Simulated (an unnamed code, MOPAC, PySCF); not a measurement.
Singlet and triplet states: Al-XY, Y = H. All species are isolated molecules in the gas phase. Strings in code marks are SMILES.

Quantity: adiabatic spin-state energy, in eV. Coupled cluster starts from unrestricted HF for open shells and from restricted HF for singlets. Semi-empirical values (MOPAC) are differences of heats of formation. Levels without diffuse functions put anions too high.

Level 1: frozen-core fic-MRCISD+Q@CASSCF(2e,2o)/aug-cc-pVTZ // B3LYP-D3(BJ)/def2-TZVPD (unnamed code)
Level 2: PBE-D3(BJ)/def2-TZVPD // B3LYP-D3(BJ)/def2-TZVPD (PySCF)
Level 3: M06-2X/6-31G* // B3LYP-D3(BJ)/def2-TZVPD (PySCF)
Level 4: PM6 // B3LYP-D3(BJ)/def2-TZVPD (MOPAC)

```csv
species,level 1,level 2,level 3,level 4
`O=[CH][AlH-]`: multiplicity 3 minus multiplicity 1,0.56,0.52,…,…
`[AlH-][SiH3]`: multiplicity 3 minus multiplicity 1,0.61,0.54,0.61,…
`[F][AlH-]`: multiplicity 3 minus multiplicity 1,1.07,1.10,1.19,1.51
`[BH2][AlH-]`: multiplicity 3 minus multiplicity 1,0.179,0.069,…,0.074
`[AlH-][SH]`: multiplicity 3 minus multiplicity 1,1.08,1.00,…,1.20
```

Q: Fill in the missing entries.

A: 
- `O=[CH][AlH-]`: multiplicity 3 minus multiplicity 1, level 3: 0.55
- `O=[CH][AlH-]`: multiplicity 3 minus multiplicity 1, level 4: 0.017
- `[AlH-][SiH3]`: multiplicity 3 minus multiplicity 1, level 4: -0.223
- `[BH2][AlH-]`: multiplicity 3 minus multiplicity 1, level 3: 0.018
- `[AlH-][SH]`: multiplicity 3 minus multiplicity 1, level 3: 1.10
